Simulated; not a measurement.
Values are calculated unless marked as measured or tabulated.
Exchange energies: the exact (Fock) value of the Kohn-Sham orbitals and density-functional approximations, in hartree. Species: P4+ [Ne] 3s1; Be2+ [He]; Ba [Xe] 6s2; Sr2+ [Kr]; Cm3+ [Rn] 5f7. Code: a radial shooting solver on a logarithmic mesh with Libxc functionals. Model: non-relativistic Kohn-Sham, exchange-only B88, spin-polarised, spherical densities, point nucleus. Every spin shell is full or empty, so the densities are truly spherical. Functionals are evaluated on that one density, not self-consistently.

| functional | P4+ | Be2+ | Ba | Sr2+ | Cm3+ |
|---|---|---|---|---|---|
| exact | -21.2966 | -2.26616 | -189.025 | -101.622 | -461.895 |
| LDA | -19.513 | -1.9489 | -180.24 | -96.086 | -445.67 |
| B88 | -21.292 | -2.2572 | -189.07 | -101.66 | -462.12 |
| PBEsol | -20.518 | -2.1315 | -184.90 | -99.077 | -454.15 |
| RPBE | -21.304 | -2.2690 | -188.56 | -101.43 | -460.79 |
| PW91 | -21.256 | -2.2373 | -189.02 | -101.62 | -462.04 |
| SOGGA | -20.506 | -2.1265 | -184.88 | -99.060 | -454.12 |
| G96 | -21.316 | -2.2659 | -189.70 | -101.94 | -464.06 |
| EV93 | -21.601 | -2.3649 | -188.32 | -101.53 | -459.30 |
| TPSS | -21.348 | -2.2717 | -188.40 | -101.47 | -459.69 |
| SCAN | -21.357 | -2.2721 | -189.27 | -101.87 | -461.91 |
| MS2 | -21.324 | -2.2742 | -187.86 | -101.15 | -458.75 |
| TASK | -20.707 | -2.2721 | -184.82 | -99.203 | -454.07 |

Time and hardware: 5 timed runs behind this took 0.1 to 0.46 s of wall time each (median 0.27 s), on one thread (processor not recorded).
